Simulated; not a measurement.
Correlation energies from several functionals, in hartree. Species: Co4+ [Ar] 3d5; Cs4+ [Kr] 4d10 5s2 5p3; U91+ 1s1; Yb [Xe] 4f14 6s2; P [Ne] 3s2 3p3. Method: non-relativistic Kohn-Sham, LDA (Slater exchange, Perdew-Wang correlation), spin-polarised, spherical densities, point nucleus; computed with a radial shooting solver on a logarithmic mesh with Libxc functionals. Every spin shell is full or empty, so the densities are truly spherical. Functionals are evaluated on that one density, not self-consistently.

| functional | Co4+ | Cs4+ | U91+ | Yb | P |
|---|---|---|---|---|---|
| PW92 | -2.0644 | -5.0574 | -0.082303 | -7.1099 | -1.1123 |
| P86 | -1.1829 | -3.1880 | -0.077927 | -4.6523 | -0.59461 |
| PW91 | -1.1423 | -3.0415 | -0.013036 | -4.4341 | -0.57523 |
| OP (B88) | -1.0375 | -2.5671 | 0 | -3.6477 | -0.54326 |
| TPSS | -1.0468 | -2.8083 | 0 | -4.1267 | -0.52887 |
| revTPSS | -1.0631 | -2.8386 | 0 | -4.1668 | -0.54387 |
| SCAN | -1.0332 | -2.8076 | 0 | -4.1985 | -0.52363 |
| r2SCAN | -1.0411 | -2.8255 | 0 | -4.2172 | -0.52834 |
| B95 | -1.2564 | -3.4710 | 0 | -5.1155 | -0.60009 |

Timing: 5 timed runs behind this took 0.04 to 0.28 s of wall time each (median 0.13 s), on one thread (processor not recorded).
